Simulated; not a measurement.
Reaction (substitution at a C–C bond): `CCCSCCC` + `[OH][Ti]([OH])([F])[F]` → `C[O][Ti]([OH])([F])[F]` + `CCCSCC`

Calculated with an electronic-structure code (gas phase, PBE0-D4/def2-TZVP geometries, no zero-point term in ΔE). CBS: MP2 limit from def2 TZ/QZ plus the TZ coupled-cluster correction, frozen cores. DFT in def2-TZVPP. For Ti outer-core shells are correlated without core-valence functions, which leaves a few kJ/mol of doubt a bond. Scalar relativity is left out up to krypton. Each species was taken in one conformer, which may not be the lowest.

Q: Is it downhill or uphill in electronic energy at CCSD(T)/CBS, and by how much? (Best estimate.)

A: the program gave: Uphill: ΔE = +38.2 kJ/mol.

Q: What do these levels give: PBE-D4, r2SCAN-D4, ωB97M-V, HF/def2-TZVPP, HF/def2-QZVPP, MP2/CBS(def2)? (Best estimate.)

A: The calculation gave: PBE-D4 32.4, r2SCAN-D4 34.4, ωB97M-V 38.6, HF/def2-TZVPP 31.5, HF/def2-QZVPP 31.5, MP2/CBS(def2) 42.0 kJ/mol.

Largest T1 diagnostic among the species: 0.023, so the coupled-cluster value is less sure than usual.

From PBE to PBE0 (25 % exact exchange), in def2-TZVPP and without D4, ΔE moves by +3.7 kJ/mol. In def2-TZVPP, CCSD(T) changes the Hartree–Fock value by +3.7 kJ/mol (the triples alone add −1.8 kJ/mol) and MP2 changes it by +7.5 kJ/mol.

Wall times of runs on species here (7 to 21 atoms): PBE0-D4/def2-TZVPP single point (4 runs), 1.9 to 7.5 s each on 2 threads, plus one NVIDIA H100 GPU for 3 of the runs; PBE0-D4/def2-TZVP vibrational analysis, 31 s on one NVIDIA H100 GPU, with 2 threads. The processor was AMD EPYC 7R13. The hosts and some GPUs were shared with other jobs. The program was a development build.
